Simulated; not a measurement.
Results of a calculation; reference values are marked as such.
Code: a radial shooting solver on a logarithmic mesh with Libxc functionals. Model: scalar-relativistic Kohn-Sham, LDA (Slater exchange, VWN5 correlation), spin-polarised, spherical densities, finite nucleus; open shells are filled with parallel spins first (spin-orbit coupling, left out, can overturn this in heavy ions); Fermi nuclear charge, rms radius of each element as measured or else 0.836 A^(1/3) + 0.57 fm. Response by self-consistent Sternheimer equations with the Hartree and adiabatic LDA kernel, the relativistic mass of each level held fixed and spin-orbit coupling left out. For heavy and open-shell atoms this level of theory can miss by tens of per cent. Estimate the static dipole polarisabilities of Th6+ ([Hg] 6p4) and Th ([Rn] 6d2 7s2) and the C6 coefficients of the three pairs.

Answer. alpha = 5.120 and 142.9 bohr^3; C6 = 28.85 (Th6+-Th6+), 187.7 (Th6+-Th), 2565 (Th-Th) hartree bohr^6.

Cost: of two timed runs behind this, the shorter needed 1.6 s of wall time and the longer 1.9 s, on one thread (processor not recorded).
